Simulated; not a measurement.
Reaction (formal exchange of groups at a C–N bond): CH₃NH₂ + `[F][InH][GeH3]` → `[CH3][In]([F])[GeH3]` + NH₃

Program: an electronic-structure code. Geometries: PBE0-D4/def2-TZVP. ΔE: electronic, gas phase. CCSD(T)/CBS adds triple-zeta CCSD(T) − MP2 to the extrapolated MP2 energy (def2 sets, frozen cores). This one scheme is used for every species. Functionals use def2-TZVPP. B3LYP here is the variant with VWN-RPA as its local correlation; programs differ in this. HSE06 is defined as in plane-wave codes. Elements past krypton have def2 core potentials. For Ge, In outer-core shells are correlated without core-valence functions, which leaves a few kJ/mol of doubt a bond. Scalar relativity is left out up to krypton.

| level | ΔE (kJ/mol) | difference from CCSD(T)/CBS |
| --- | --- | --- |
| LDA (SPW92) | -65.9 | 13.4 |
| PBE-D4 | -71.8 | 7.5 |
| revPBE-D4 | -68.7 | 10.6 |
| BLYP-D4 | -71.4 | 7.9 |
| r2SCAN-D4 | -73.5 | 5.8 |
| B97M-V | -64.3 | 15.0 |
| PBE0-D4 | -69.8 | 9.5 |
| B3LYP-D4 | -69.9 | 9.4 |
| r2SCANh-D4 | -72.8 | 6.5 |
| r2SCAN0-D4 | -71.5 | 7.8 |
| HSE06-D4 | -70.0 | 9.3 |
| BHLYP-D4 | -67.4 | 11.9 |
| CAM-B3LYP-D4 | -66.4 | 12.9 |
| ωB97X-V | -66.6 | 12.7 |
| ωB97M-V | -70.9 | 8.4 |
| B2PLYP | -73.7 | 5.6 |
| PBE-QIDH | -73.7 | 5.6 |
| revPBE | -71.0 | 8.3 |
| BLYP | -69.8 | 9.5 |
| PBE0 | -68.5 | 10.8 |
| r2SCANh | -72.2 | 7.1 |
| r2SCAN0 | -70.9 | 8.4 |
| HSE06 | -68.7 | 10.6 |
| BHLYP | -64.2 | 15.1 |
| CAM-B3LYP | -64.8 | 14.5 |
| RPA@PBE/def2-TZVPP | -71.1 | 8.2 |
| HF/def2-SVP | -44.7 | 34.6 |
| MP2/def2-SVP | -65.2 | 14.1 |
| CCSD/def2-SVP | -56.5 | 22.8 |
| CCSD(T)/def2-SVP | -58.0 | 21.3 |
| HF/def2-TZVPP | -55.2 | 24.1 |
| MP2/def2-TZVPP | -85.7 | -6.4 |
| SCS-MP2/def2-TZVPP | -77.6 | 1.7 |
| CCSD(T)/def2-TZVPP | -76.7 | 2.6 |
| HF/def2-QZVPP | -54.8 | 24.5 |
| MP2/def2-QZVPP | -87.0 | -7.7 |
| SCS-MP2/def2-QZVPP | -78.8 | 0.5 |
| HF/CBS(def2) | -54.7 | 24.6 |
| MP2/CBS(def2) | -88.2 | -8.9 |
| CCSD/CBS(def2) | -76.3 | 3.0 |
| CCSD(T)/CBS | -79.3 | 0 |

Largest T1 diagnostic among the species: 0.015.

At CCSD(T), def2-SVP lies +21.3 kJ/mol from the extrapolated value and def2-TZVPP +2.6 kJ/mol. Leaving LDA and LC-ωPBE aside and taking each functional with its dispersion term where it has one, the values spread over 9.5 kJ/mol, from B2PLYP to B97M-V. LDA lies +4.6 kJ/mol from PBE without D4. In def2-TZVPP, CCSD(T) changes the Hartree–Fock value by −21.6 kJ/mol (the triples alone add −2.9 kJ/mol) and MP2 changes it by −30.6 kJ/mol.

CCSD(T)/CBS has its own doubt, a few kJ/mol and more with outer-core shells, so smaller differences from it don't rank the levels.

Wall-clock times of runs on species here (4 to 10 atoms): BLYP-D4/def2-TZVPP single point (4 runs), 0.46 to 3.2 s each; BHLYP-D4/def2-TZVPP single point (4 runs), 0.97 to 7.5 s each; B3LYP-D4/def2-TZVPP single point (4 runs), 0.83 to 8.5 s each; CCSD(T)/def2-SVP single point (4 runs), 0.51 to 12 s each; wB97M-V/def2-TZVPP single point (4 runs), 1.9 to 17 s each; PBE0-D4/def2-TZVP vibrational analysis (4 runs), 7.5 s to 3.1 min each. They ran on 2 to 4 threads of AMD EPYC 7R13 (where recorded). Some hosts were shared, so the times are rough. The program was a development build.
